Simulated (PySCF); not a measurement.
## [Yb(Cp)2]+: from a saddle point downhill

PySCF 2.14.0, RKS BP86, Yb lcecp-1-SVP with ECP59, C def2-SVP, H def2-SVP; non-relativistic Hamiltonian with scalar-relativistic core potentials where named; density fitting; no spin-orbit coupling. Relaxed within the symmetry of its start, the geometry (D5d) is

```xyz
21

Yb    0.0000    0.0000    0.0000
C     0.0000    1.2190    2.2702
C    -1.1593    0.3767    2.2702
C    -0.7165   -0.9862    2.2702
C     0.7165   -0.9862    2.2702
C     1.1593    0.3767    2.2702
H     0.0000    2.3181    2.3209
H    -2.2046    0.7163    2.3209
H    -1.3625   -1.8754    2.3209
H     1.3625   -1.8754    2.3209
H     2.2046    0.7163    2.3209
C     0.0000   -1.2190   -2.2702
C    -1.1593   -0.3767   -2.2702
C    -0.7165    0.9862   -2.2702
C     0.7165    0.9862   -2.2702
C     1.1593   -0.3767   -2.2702
H     0.0000   -2.3181   -2.3209
H    -2.2046   -0.7163   -2.3209
H    -1.3625    1.8754   -2.3209
H     1.3625    1.8754   -2.3209
H     2.2046   -0.7163   -2.3209
```

and its lowest harmonic modes are -65, -65, -29, 242, 242, 250 cm⁻¹ (negative: unstable). It was moved along the lowest mode and relaxed again.

Q: Where does it end, and how much lower?

A: In C1, 0.192 eV lower, after 16 steps:
```xyz
21

Yb    0.5999    0.0942   -0.0001
C    -0.1623    1.1924    2.1862
C    -1.2390    0.3597    1.7463
C    -0.8034   -1.0045    1.8224
C     0.5407   -1.0115    2.3140
C     0.9413    0.3462    2.5333
H    -0.1932    2.2879    2.2856
H    -2.2409    0.7020    1.4523
H    -1.4152   -1.8902    1.5999
H     1.1448   -1.9060    2.5298
H     1.9015    0.6767    2.9572
C    -0.1393   -1.2395   -2.0531
C    -1.2338   -0.3842   -1.7089
C    -0.8237    0.9708   -1.9291
C     0.5224    0.9510   -2.4187
C     0.9473   -0.4142   -2.4928
H    -0.1505   -2.3394   -2.0353
H    -2.2290   -0.7116   -1.3784
H    -1.4530    1.8637   -1.8022
H     1.1096    1.8279   -2.7314
H     1.9153   -0.7698   -2.8771
```

Q: How do the contacts change?

A: 
```json
{"contact": "Yb1–C3 (Cp)", "saddle (Å)": "2.577", "end (Å)": "2.550"}
{"contact": "Yb1–C16 (Cp)", "saddle (Å)": "2.577", "end (Å)": "2.568"}
{"contact": "Yb1–C4 (Cp)", "saddle (Å)": "2.577", "end (Å)": "2.549"}
{"contact": "Yb1–C13 (Cp)", "saddle (Å)": "2.577", "end (Å)": "2.552"}
```


No frequency check is given for the end, and other unstable modes may remain.

An lcecp potential fixes the number of 4f electrons, so in runs with it no electron can move into or out of that shell.

State: singlet in the valence, with the 4f electrons in the core potential.

Run times: 3 timed runs behind this (inputs of 21 atoms) needed 74 s to 3.3 min of wall time each, on 4 threads of Arm Neoverse V2. The hosts were shared, so the times are rough.
